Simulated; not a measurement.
Family: H-ended zinc-blende GaP [110] rods of face-fused cages. Gas-phase values, no solvent. Each species was relaxed from one start; no search for lower structures was made at this level.

Computed with PBE-D3(BJ)/def2-SVP. All candidates: neutral, multiplicity 1.

```yaml
vertical ionisation energy (Delta-SCF): 6.40 eV
LUMO: -2.92 eV
dipole_moment: 35.52 D
```

Problem. Name which member has these values.
(A) Ga7P7H20 rod of 2 cages
(B) Ga15P15H36 rod of 6 cages
(C) Ga11P11H28 rod of 4 cages
(D) Ga19P19H44 rod of 8 cages

Solution. B, Ga15P15H36 rod of 6 cages. The others give Ga11P11H28 rod of 4 cages: 6.89 eV, -2.54 eV, 22.98 D; Ga7P7H20 rod of 2 cages: 7.67 eV, -1.99 eV, 11.67 D; Ga19P19H44 rod of 8 cages: 6.04 eV, -3.24 eV, 49.29 D
